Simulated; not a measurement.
All-electron atom: the seaborgium ion Sg9+ in [Rn] 5f11.

Calculated with a radial shooting solver on a logarithmic mesh with Libxc functionals: Dirac Kohn-Sham, PW91, spin-unpolarised, spherical densities, point nucleus; open shells fill j = l - 1/2 first.

Energy parts (hartree):
| part | energy |
|---|---|
| total | -40809.8017 |
| kinetic | 55839.5788 |
| electron-nucleus | -110309.3236 |
| Hartree | 14287.5216 |
| exchange-correlation | -627.5785 |

Orbitals (lengths in bohr, moments of r in powers of bohr; <r^-3> diverges for s and p1/2):
orbital,occ.,eigenvalue (hartree),<r>,<r^-3>,<r^2>
1s1/2,2,-6103.898,0.01081,-,0.0001687
2s1/2,2,-1212.138,0.04451,-,0.002426
2p1/2,2,-1172.698,0.03519,-,0.001610
2p3/2,4,-878.7878,0.04757,59890,0.002764
3s1/2,2,-323.2358,0.1172,-,0.01591
3p1/2,2,-305.6196,0.1092,-,0.01408
3p3/2,4,-235.4205,0.1313,15850,0.02008
3d3/2,4,-209.7630,0.1122,2859,0.01479
3d5/2,6,-197.0205,0.1184,1995,0.01633
4s1/2,2,-93.01803,0.2521,-,0.07197
4p1/2,2,-84.82992,0.2486,-,0.07062
4p3/2,4,-65.26900,0.2897,4519,0.09540
4d3/2,4,-53.01002,0.2820,788.9,0.09158
4d5/2,6,-49.68965,0.2933,532.2,0.09883
4f5/2,6,-33.55680,0.2736,141.9,0.08664
4f7/2,8,-32.60333,0.2789,129.9,0.08988
5s1/2,2,-26.54231,0.5043,-,0.2846
5p1/2,2,-23.05764,0.5163,-,0.2997
5p3/2,4,-17.67918,0.5985,1238,0.4020
5d3/2,4,-12.72325,0.6401,192.0,0.4642
5d5/2,6,-11.93259,0.6655,127.2,0.5015
5f5/2,6,-6.19582,0.7955,23.78,0.7337
5f7/2,5,-6.04142,0.8117,21.44,0.7638
6s1/2,2,-8.14275,1.031,-,1.181
6p1/2,2,-6.93073,1.101,-,1.350
6p3/2,4,-5.75615,1.279,267.4,1.816

The highest occupied level is 6p3/2 at -156.63 eV. Summed over all electrons, <r^2> = 31.37 bohr^2, which gives a Langevin (diamagnetic) susceptibility term of -24.8 x 10^-6 cm^3/mol.

The calculation behind this took 0.29 s (wall time) on one thread (processor not recorded).
